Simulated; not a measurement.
Consider the isomerisation: `BC(F)([SiH3])[SiH3]` → `B[SiH2][SiH](C)F`.

Gas-phase electronic energies from the program, PBE0-D4/def2-TZVP geometries. CCSD(T)/CBS adds triple-zeta CCSD(T) − MP2 to the extrapolated MP2 energy (def2 sets, frozen cores). One conformer a species, not always the lowest.

```
              species  MP2/def2-TZVPP energy (Eh)
`BC(F)([SiH3])[SiH3]`                  -745.34014
   `B[SiH2][SiH](C)F`                  -745.41912
```

Problem. Work out ΔE.

Solution. ΔE = (-745.41912) − (-745.34014) = -0.07898 Eh = -207.4 kJ/mol. CCSD(T)/CBS gives -210.1 kJ/mol.

Largest T1 diagnostic among the species: 0.014.

In def2-TZVPP, CCSD(T) changes the Hartree–Fock value by +8.0 kJ/mol (the triples alone add +3.5 kJ/mol) and MP2 changes it by +6.8 kJ/mol. From PBE to PBE0 (25 % exact exchange), in def2-TZVPP and without D4, ΔE moves by −5.4 kJ/mol.

Wall-clock times of runs on species here: CCSD(T)/def2-TZVPP single point (2 runs), 2.8 to 3.1 min each. They ran on 4 threads of AMD EPYC 7B13 or Arm Neoverse V2. Shared hosts; development build.
